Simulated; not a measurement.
CH5FOSSi, SMILES `C[Si](O)(F)S` at its PBE0-D4/def2-TZVP geometry, where that method's forces vanish. The species carries charge 0 and has multiplicity 1.

| atom | x (Å) | y (Å) | z (Å) |
| --- | --- | --- | --- |
| C1 | 0.426 | -0.956 | 1.030 |
| Si2 | 0.043 | 0.194 | -0.360 |
| O3 | -0.356 | 1.711 | 0.102 |
| F4 | 1.359 | 0.330 | -1.263 |
| S5 | -1.573 | -0.599 | -1.477 |
| H6 | 0.630 | -1.962 | 0.657 |
| H7 | -0.413 | -1.009 | 1.727 |
| H8 | 1.308 | -0.611 | 1.576 |
| H9 | 0.354 | 2.353 | 0.154 |
| H10 | -1.778 | 0.548 | -2.145 |

Q: For each bond, give half the difference of the two atoms' forces along it (eV/Å; positive pushes the atoms apart) under PBE-D4, r2SCAN-D4, B3LYP-D4, ωB97M-V in def2-TZVPP. (Best estimate.)

A: the program gave:
```tsv
bond	length (Å)	PBE-D4	r2SCAN-D4	B3LYP-D4	ωB97M-V
C1–Si2	1.845	-0.11	-0.04	0.01	-0.05
C1–H6	1.092	0.10	-0.01	-0.05	-0.04
C1–H7	1.092	0.09	-0.01	-0.05	-0.04
C1–H8	1.093	0.11	0.00	-0.05	-0.05
Si2–O3	1.635	0.27	0.04	0.08	0.09
Si2–F4	1.602	0.47	0.04	0.15	0.12
Si2–S5	2.118	0.04	0.05	0.08	-0.03
O3–H9	0.959	0.32	0.01	-0.02	-0.06
S5–H10	1.344	0.25	0.01	-0.02	-0.08
```

B3LYP here is the variant with VWN-RPA as its local correlation; programs differ in this.

Wall-clock times of runs on this molecule (10 atoms): PBE-D4/def2-TZVPP single point, 2.4 s; PBE0-D4/def2-TZVPP single point, 3.1 s; r2SCAN-D4/def2-TZVPP single point, 4.8 s; B97M-V/def2-TZVPP single point, 9 s; PBE0-D4/def2-TZVP relaxation, 33 s; PBE0-D4/def2-TZVP vibrational analysis, 2.2 min. They ran on 4 threads of Arm Neoverse V1. The hosts were shared, and the program was a development build.
